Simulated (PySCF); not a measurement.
Intended: C3H9AlO (SMILES C[O][Al]([CH3])[CH3]), singlet, geometry from GFN2-xTB (such geometries of metal compounds can be far from the true shape), B3LYP/6-31G, IEF-PCM(water) (PySCF).

Input for PySCF:
```python
from pyscf import gto, scf, dft, solvent

mol = gto.M(
    atom='''
Al    0.131729    0.140354    0.468486
C    -0.208809   -1.162437    1.946554
H     0.318818   -2.105734    1.779248
H    -1.269959   -1.416601    2.020919
H     0.103202   -0.784977    2.921294
C     0.950277    1.952355    0.680546
H     1.871878    2.046706    0.099224
H     1.196386    2.185761    1.717276
H     0.281436    2.739127    0.320194
O    -0.300217   -0.320405   -1.061743
C    -0.662958   -0.705704   -2.352551
H    -0.152837   -1.633230   -2.625225
H    -1.742429   -0.869243   -2.406298
H    -0.388300    0.071559   -3.070304
''',
    basis='6-31g',
    charge=0,
    spin=0,
    verbose=4,
)

mf = dft.RKS(mol)
mf.xc = 'b3lyp'
mf.PCM()
mf.kernel()
```

Output, abridged:

```
PySCF version 2.14.0

[INPUT] verbose = 4
[INPUT] num. atoms = 14
[INPUT] num. electrons = 48
[INPUT] charge = 0
[INPUT] spin (= nelec alpha-beta = 2S) = 0
[INPUT] symmetry False subgroup None
[INPUT] Mole.unit = angstrom
[INPUT] Symbol           X                Y                Z      unit          X                Y                Z       unit  Magmom
[INPUT]  1 Al     0.131729000000   0.140354000000   0.468486000000 AA    0.248931732663   0.265230620487   0.885310233193 Bohr   0.0
[INPUT]  2 C     -0.208809000000  -1.162437000000   1.946554000000 AA   -0.394591822344  -2.196687567061   3.678453946677 Bohr   0.0
[INPUT]  3 H      0.318818000000  -2.105734000000   1.779248000000 AA    0.602478703582  -3.979260551185   3.362291427680 Bohr   0.0
[INPUT]  4 H     -1.269959000000  -1.416601000000   2.020919000000 AA   -2.399874699427  -2.676987917785   3.818983429930 Bohr   0.0
[INPUT]  5 H      0.103202000000  -0.784977000000   2.921294000000 AA    0.195023515507  -1.483391544083   5.520445589335 Bohr   0.0
[INPUT]  6 C      0.950277000000   1.952355000000   0.680546000000 AA    1.795763272473   3.689416247925   1.286045555168 Bohr   0.0
[INPUT]  7 H      1.871878000000   2.046706000000   0.099224000000 AA    3.537336758599   3.867713797504   0.187506184984 Bohr   0.0
[INPUT]  8 H      1.196386000000   2.185761000000   1.717276000000 AA    2.260841879264   4.130489663755   3.245181320289 Bohr   0.0
[INPUT]  9 H      0.281436000000   2.739127000000   0.320194000000 AA    0.531836961593   5.176199850402   0.605078966729 Bohr   0.0
[INPUT] 10 O     -0.300217000000  -0.320405000000  -1.061743000000 AA   -0.567327907939  -0.605477698941  -2.006403484674 Bohr   0.0
[INPUT] 11 C     -0.662958000000  -0.705704000000  -2.352551000000 AA   -1.252809052089  -1.333587285010  -4.445677084072 Bohr   0.0
[INPUT] 12 H     -0.152837000000  -1.633230000000  -2.625225000000 AA   -0.288820071700  -3.086357398423  -4.960956265361 Bohr   0.0
[INPUT] 13 H     -1.742429000000  -0.869243000000  -2.406298000000 AA   -3.292713601500  -1.642631205695  -4.547244194089 Bohr   0.0
[INPUT] 14 H     -0.388300000000   0.071559000000  -3.070304000000 AA   -0.733780654169   0.135226911748  -5.802033679157 Bohr   0.0

nuclear repulsion = 216.019190047761
number of shells = 45
number of NR pGTOs = 170
number of NR cGTOs = 67
basis = 6-31g
ecp = {}

******** <class 'pyscf.dft.rks.RKS'> ********
method = RKS
initial guess = minao
damping factor = 0
level_shift factor = 0
DIIS = <class 'pyscf.scf.diis.CDIIS'>
diis_start_cycle = 1
diis_space = 8
diis_damp = 0
SCF conv_tol = 1e-09
SCF conv_tol_grad = None
SCF max_cycles = 50
direct_scf = True
direct_scf_tol = 1e-13
XC library pyscf.dft.libxc version 7.1.2
    S. Lehtola, C. Steigemann, M. J. T. Oliveira, and M. A. L. Marques,  SoftwareX 7, 1–5 (2018)
XC functionals = b3lyp
    P. J. Stephens, F. J. Devlin, C. F. Chabalowski, and M. J. Frisch,  J. Phys. Chem. 98, 11623 (1994)
radial grids:
    Treutler-Ahlrichs [JCP 102, 346 (1995); DOI:10.1063/1.469408] (M4) radial grids

becke partition: Becke, JCP 88, 2547 (1988); DOI:10.1063/1.454033
pruning grids: <function nwchem_prune>
grids dens level: 3
symmetrized grids: False
atomic radii adjust function: <function treutler_atomic_radii_adjust>
small_rho_cutoff = 0
Set gradient conv threshold to 3.16228e-05
Initial guess from minao.
tot grids = 163888
init E= -437.448383996074
  HOMO = -0.327807971469721  LUMO = -0.0515671967549982  gap/eV = 7.51689
cycle= 1 E= -437.205017375699  delta_E= 0.243  |g|= 0.905  |ddm|=  3.1
  HOMO = -0.0704823077246866  LUMO = 0.0485984660283576  gap/eV = 3.24035
cycle= 2 E= -436.748315990257  delta_E= 0.457  |g|=  1.7  |ddm|= 2.22
  HOMO = -0.227919116610386  LUMO = -0.002508193809309  gap/eV = 6.13374
cycle= 3 E= -437.367130000624  delta_E= -0.619  |g|= 0.266  |ddm|= 1.67
  HOMO = -0.245715399061033  LUMO = -0.00291529210329244  gap/eV = 6.60693
cycle= 4 E= -437.384023629846  delta_E= -0.0169  |g|= 0.0583  |ddm|= 0.277
  HOMO = -0.241123189295548  LUMO = -0.00201401920860178  gap/eV = 6.50649
cycle= 5 E= -437.384903705977  delta_E= -0.00088  |g|= 0.00458  |ddm|= 0.0508
  HOMO = -0.241514834968126  LUMO = -0.0019274968142986  gap/eV = 6.51950
cycle= 6 E= -437.384909681917  delta_E= -5.98e-06  |g|= 0.0013  |ddm|= 0.00788
  HOMO = -0.241517728283339  LUMO = -0.00195252568928583  gap/eV = 6.51890
cycle= 7 E= -437.38491012702  delta_E= -4.45e-07  |g|= 0.000271  |ddm|= 0.00136
  HOMO = -0.241533224986666  LUMO = -0.00196060257642183  gap/eV = 6.51910
cycle= 8 E= -437.384910147764  delta_E= -2.07e-08  |g|= 3.68e-05  |ddm|= 0.000321
  HOMO = -0.241531452538142  LUMO = -0.00195877484177998  gap/eV = 6.51910
cycle= 9 E= -437.384910148176  delta_E= -4.12e-10  |g|= 6.6e-06  |ddm|= 5.18e-05
  HOMO = -0.241530653830658  LUMO = -0.00195908412365742  gap/eV = 6.51907
Extra cycle  E= -437.384910148162  delta_E= 1.35e-11  |g|= 1.11e-05  |ddm|= 1.45e-05
converged SCF energy = -437.384910148162
```

Question: Diagnose this run.

Answer: mf.PCM() returns a new object, which wasn't kept. The run ends without an error, but with the wrong result: -437.38491 Eh against -437.38926 Eh for the correct input (2.73 kcal/mol). Mend: mf = mf.PCM().
```diff
 mf.xc = 'b3lyp'
-mf.PCM()
+mf = mf.PCM()
+mf.with_solvent.method = 'IEF-PCM'
+mf.with_solvent.eps = 78.3553
 mf.kernel()
```
